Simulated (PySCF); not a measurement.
Th: ionisation energy

Th [Rn] 6d2 7s2 (3F) → Th+ [Rn] 6d1 7s2 (2D), as a difference of total energies. All numbers are calculated (PySCF 2.14, the spin-free X2C one-electron Hamiltonian (Gaussian nucleus), in cc-pVDZ-X2C (9s8p6d4f1g, 100 functions)). Correlated levels: valence and next inner shell: [Kr] 4d10 4f14 frozen. The calculations carry no spin-orbit coupling.

Question: Order these methods by the ionisation energy they give, lowest first.
A. UHF
B. CCSD (valence and next inner shell)
C. CCSD(T) (valence and next inner shell)
D. SCS-MP2 (valence and next inner shell)

Answer: A (5.894 eV), B (6.119 eV), C (6.193 eV), D (6.267 eV).

A first-order spin-orbit estimate (lowest level to lowest level, LS coupling) adds 0.045 eV.

Errors of the correlated levels include the incompleteness of this basis and the frozen core.

The coupled-cluster amplitudes are large for Th+ (T1 above 0.03 or a double amplitude above 0.15), so a single reference is strained.

For comparison: 6.307 eV (measured; NIST Atomic Spectra Database, ionization energies).
